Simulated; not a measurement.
Reactions of CH₇B₂FSi, SMILES `B[SiH2]C(B)F`.

Program: an electronic-structure code. Geometries: PBE0-D4/def2-TZVP. ΔE: electronic, gas phase. CCSD(T)/CBS is the MP2 limit (def2-TZVPP, def2-QZVPP) plus CCSD(T) − MP2 in def2-TZVPP, frozen cores. This one scheme is used for every species. DFT in def2-TZVPP. def2 core potentials past Kr. For Te outer-core shells are correlated without core-valence functions, which leaves a few kJ/mol of doubt a bond. One conformer a species, not always the lowest. Close contacts that the SMILES don't draw, and that count in the energies: F···B 1.87 Å in `B[SiH2]C(B)F`; O···B 1.67 Å in `BC(O)CC`.

| reaction | CCSD(T)/CBS(def2) (kcal/mol) |
| --- | --- |
| `B[SiH2]C(B)F` + `F[SiH2][SiH3]` → `B[SiH2][SiH3]` + `BC(F)[SiH2]F` | -4.3 |
| `B[SiH2]C(B)F` + `CCCO` → `BC(O)CC` + `BC(F)[SiH3]` | ? |
| `B[SiH2]C(B)F` + `BC` → `BBC` + `BC(F)[SiH3]` | -2.8 |
| `B[SiH2]C(B)F` + `N[SiH2][TeH]` → `B[Te][SiH2]N` + `B[SiH2]CF` | -12.7 |
| `B[SiH2]C(B)F` + `C=CC[SiH3]` → `BC(=C)C[SiH3]` + `B[SiH2]CF` | ? |
| `B[SiH2]C(B)F` + `[SiH3]S` → `BS[SiH3]` + `B[SiH2]CF` | -17.2 |
| `B[SiH2]C(B)F` + `OCO` → `BOCO` + `BC(F)[SiH3]` | -37.8 |
| `B[SiH2]C(B)F` + `OCO[SiH3]` → `BOCO[SiH3]` + `B[SiH2]CF` | ? |
| `B[SiH2]C(B)F` + `OCF` → `BOCF` + `B[SiH2]CF` | -27.0 |
| `B[SiH2]C(B)F` + `C1CO1` → `BC1CO1` + `BC(F)[SiH3]` | -7.7 |

Fill in the missing values. (Estimate.)

Computed: `B[SiH2]C(B)F` + `CCCO` → `BC(O)CC` + `BC(F)[SiH3]`: -6.6 kcal/mol; `B[SiH2]C(B)F` + `C=CC[SiH3]` → `BC(=C)C[SiH3]` + `B[SiH2]CF`: -0.3 kcal/mol; `B[SiH2]C(B)F` + `OCO[SiH3]` → `BOCO[SiH3]` + `B[SiH2]CF`: -30.1 kcal/mol.

Largest T1 diagnostic: 0.014, for `BS[SiH3]`.

Wall-clock times of runs on species here (6 to 14 atoms): PBE0-D4/def2-TZVPP single point (24 runs), 0.9 to 3.8 s each; MP2/def2-QZVPP single point (22 runs), 4.3 to 50 s each; PBE0-D4/def2-TZVP relaxation (24 runs), 6 to 77 s each; PBE0-D4/def2-TZVP vibrational analysis (21 runs), 15 s to 3.2 min each. They ran on 2 to 4 threads of various AMD EPYC, Arm Neoverse and Intel Xeon processors (where recorded). Some hosts were shared, so the times are rough. The program was a development build.
